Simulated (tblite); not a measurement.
Species: C7H9OPS.
Cartesian coordinates in Å at the GFN2-xTB level; atoms count from 1:
```xyz
19
C7H9OPS angstrom
C      3.6566   -0.1241   -1.0079
C      2.8623    0.0812    0.0267
C      1.4793    0.6297   -0.0830
P      0.3578   -0.8047    0.1716
O      0.5054   -1.4853    1.4561
C     -1.3077   -0.2243   -0.1550
C     -2.3790   -0.3855    0.6757
C     -3.5608    0.1806    0.1568
C     -3.3698    0.7616   -1.0568
S     -1.7456    0.6326   -1.5950
H      4.6376   -0.5518   -0.8951
H      3.3622    0.1400   -2.0113
H      3.1700   -0.1954    1.0258
H      1.2715    1.3493    0.7148
H      1.2960    1.0866   -1.0557
H      0.6521   -1.6043   -0.9354
H     -2.3004   -0.8960    1.6189
H     -4.5095    0.1561    0.6623
H     -4.0879    1.2627   -1.6754
```

Computed with GFN2-xTB (tblite): harmonic, unscaled wavenumbers at the GFN2-xTB geometry, gas phase. Errors from tens to a few hundred cm⁻¹ against measured bands are possible. Modes of hydrogen on phosphorus can be 10 to 20 % off. One conformer, not necessarily the lowest.

Harmonic wavenumbers (cm⁻¹): 32.0, 43.1, 50.9, 78.9, 136.0, 173.4, 245.4, 288.4, 333.8, 408.0, 426.2, 464.9, 529.6, 595.3, 656.6, 732.8, 750.4, 757.9, 778.3, 823.7, 848.4, 855.0, 885.5, 899.5, 932.9, 957.9, 999.4, 1013.2, 1033.8, 1071.7, 1094.8, 1156.9, 1171.4, 1177.0, 1278.5, 1288.8, 1330.2, 1396.0, 1419.4, 1433.3, 1531.5, 1708.2, 2267.3, 2933.0, 2980.6, 3070.2, 3095.7, 3129.0, 3132.6, 3137.5, 3162.8.

A = 2226, B = 579.2, C = 481.7 MHz; mass 172.011 u (most abundant isotopes); point group C1, symmetry number 1.

Q: Zero-point energy?

A: ½Σν̃ = 30349 cm⁻¹ = 363.05 kJ/mol.

Q: What is S at 298.15 K and 1 bar for an ideal gas of classical rigid rotors and harmonic oscillators?

A: Translation 173.05, rotation 128.14, vibration 150.42: S = 451.6 J/(mol K).

Q: And Cp and H(298.15 K) − H(0)?

A: Cp = 175.01 J/(mol K), of which vibrations give 141.75 (their classical limit is 51 R = 424.0); H(298.15 K) − H(0) = 31.69 kJ/mol without the zero-point energy, 21.78 from vibrations.

Q: How do the functions run with temperature in this model?

A: 
| T (K) | S (J/(mol K)) | Cp (J/(mol K)) | H − H(0) (kJ/mol) | G − H(0) (kJ/mol) | ln q(vib) |
| --- | --- | --- | --- | --- | --- |
| 50 | 268.3 | 65.5 | 2.47 | -10.95 | 1.25 |
| 100 | 320.1 | 85.7 | 6.26 | -25.75 | 3.11 |
| 373.15 | 494.7 | 209.5 | 46.14 | -138.45 | 11.50 |
| 500 | 563.0 | 257.4 | 75.89 | -205.60 | 15.16 |
| 750 | 680.2 | 319.5 | 148.70 | -361.46 | 22.05 |
| 1000 | 777.8 | 357.8 | 233.71 | -544.06 | 28.37 |

q(vib) and H(0) count from the zero-point level.

Q: Blend soft modes into free rotors: weight 1/[1 + (100 cm⁻¹/ν̃)⁴] for the oscillator and the rest for a rotor with moment μB/(μ + B), μ = h/(8π²ν), B = 10⁻⁴⁴ kg m². What vibrational entropy results?

A: 129.90 J/(mol K) in place of 150.42, which changes −T·S at 298.15 K by +6.12 kJ/mol.

Q: Which modes carry the vibrational entropy at 298.15 K?

A: 32.0 cm⁻¹: 23.85; 43.1 cm⁻¹: 21.39; 50.9 cm⁻¹: 20.01; 78.9 cm⁻¹: 16.39; 136.0 cm⁻¹: 11.96; 173.4 cm⁻¹: 10.03 J/(mol K); the other 45 give 46.78 together.

Hindered rotation and anharmonicity are outside this model. Other conformers, if any are populated, would add a mixing term that is left out. The structure is chiral; the term R ln 2 for an equal mix with its mirror image is left out.
